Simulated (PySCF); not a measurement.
A side-by-side comparison of computed properties.

First species: C3H6N2Si.
SMILES with atom numbers: `[CH:1]#[C:2][Si@H:3]([NH2:4])[N:5]=[CH2:6]` (hydrogens: H7 on C1; H8 on Si3; H9, H10 on N4; H11, H12 on C6)

Geometry (GFN2-xTB, Å), atoms numbered from 1 in this order:
```xyz
12
C3H6N2Si angstrom
C     -0.2379    1.3116    2.3027
C     -0.3654    0.9610    1.1596
Si    -0.4872    0.3546   -0.5994
N     -1.7910   -0.7267   -0.8990
N      0.8903   -0.5784   -1.0891
C      2.0188   -0.7144   -0.5816
H     -0.1388    1.6305    3.3013
H     -0.5955    1.5027   -1.4960
H     -1.6690   -1.7107   -0.7276
H     -2.7272   -0.4403   -0.6706
H      2.3481   -0.2507    0.3552
H      2.7560   -1.3400   -1.0814
```

Second species: C₆H₈O.
Numbering: `[CH2:1]=[CH:2][C:3]1=[CH:4][C@H:5]1[O:6][CH3:7]` (hydrogens: H8, H9 on C1; H10 on C2; H11 on C4; H12 on C5; H13, H14, H15 on C7)

Levels: CAM-B3LYP/def2-SVPD for dipole moment, HOMO energy, LUMO energy, HOMO–LUMO gap, static isotropic polarisability and electronic spatial extent ⟨r²⟩ about the centre of nuclear charge; TDDFT CAM-B3LYP/def2-SVPD for lowest singlet excitation; TDA CAM-B3LYP/def2-SVPD for lowest triplet excitation (Tamm–Dancoff); GFN2-xTB for rotational constant A and rotational constant C. Geometries: GFN2-xTB. Each structure is a single optimised conformer of the isolated species, non-relativistic unless stated. Electronic properties by PySCF.

The conformers computed, where there is a choice (atom-mapped SMILES and torsion angles):
- `[CH:1]#[C:2][Si@H:3]([NH2:4])[N:5]=[CH2:6]`: C2–Si3–N5–C6 -15°, H–N4–Si3–C2 -86°, H–N4–Si3–C2 55°
- `[CH2:1]=[CH:2][C:3]1=[CH:4][C@H:5]1[O:6][CH3:7]`: C1–C2–C3–C4 -173°, C4–C5–O6–C7 -79°

Values for the first species:

```
Dipole moment                                                     : 2.02 D
HOMO energy                                                       : -8.39 eV
LUMO energy                                                       : 0.24 eV
HOMO–LUMO gap                                                     : 8.63 eV
Lowest singlet excitation                                         : 4.02 eV
Lowest triplet excitation (Tamm–Dancoff)                          : 3.42 eV
Static isotropic polarisability                                   : 73.5 au
Electronic spatial extent ⟨r²⟩ about the centre of nuclear charge : 778 bohr²
Rotational constant A                                             : 3.420 GHz
Rotational constant C                                             : 1.580 GHz
```

Question: Estimate the same properties for the second species, and the change in each.

Answer: 
```json
{"property": "dipole moment", "first": "2.02 D", "second": "1.10 D", "second less first": "-0.92 D"}
{"property": "HOMO energy", "first": "-8.39 eV", "second": "-8.21 eV", "second less first": "+0.18 eV"}
{"property": "LUMO energy", "first": "0.24 eV", "second": "-0.12 eV", "second less first": "-0.36 eV"}
{"property": "HOMO–LUMO gap", "first": "8.63 eV", "second": "8.09 eV", "second less first": "-0.54 eV"}
{"property": "lowest singlet excitation", "first": "4.02 eV", "second": "5.30 eV", "second less first": "+1.28 eV"}
{"property": "lowest triplet excitation (Tamm–Dancoff)", "first": "3.42 eV", "second": "3.18 eV", "second less first": "-0.24 eV"}
{"property": "static isotropic polarisability", "first": "73.5 au", "second": "78.1 au", "second less first": "+4.6 au"}
{"property": "electronic spatial extent ⟨r²⟩ about the centre of nuclear charge", "first": "778 bohr²", "second": "911 bohr²", "second less first": "+133 bohr²"}
{"property": "rotational constant A", "first": "3.420 GHz", "second": "6.169 GHz", "second less first": "+2.749 GHz"}
{"property": "rotational constant C", "first": "1.580 GHz", "second": "1.336 GHz", "second less first": "-0.244 GHz"}
```

On the first: No computed singlet falls in the visible range (750 to 380 nm, 1.65 to 3.26 eV); S1 lies 0.76 eV above its blue end. The polarisability is 10.89 Å³ as a volume (1 au = 0.148185 Å³), or 1.41 au for each of the 52 electrons.

On the second: A dipole of 1.10 D is allowed in C1, and pure rotational transitions are dipole-allowed. The principal polarisabilities are 55.5, 74.4 and 104.4 au; their mean is the isotropic value.

Of two timed runs behind this (TDDFT CAM-B3LYP/def2-SVPD; inputs of 12 to 15 atoms), the shorter took 39 s of wall time and the longer 75 s, on one thread of AMD EPYC or Arm Neoverse V1. The hosts were shared with other jobs, which can slow a run.
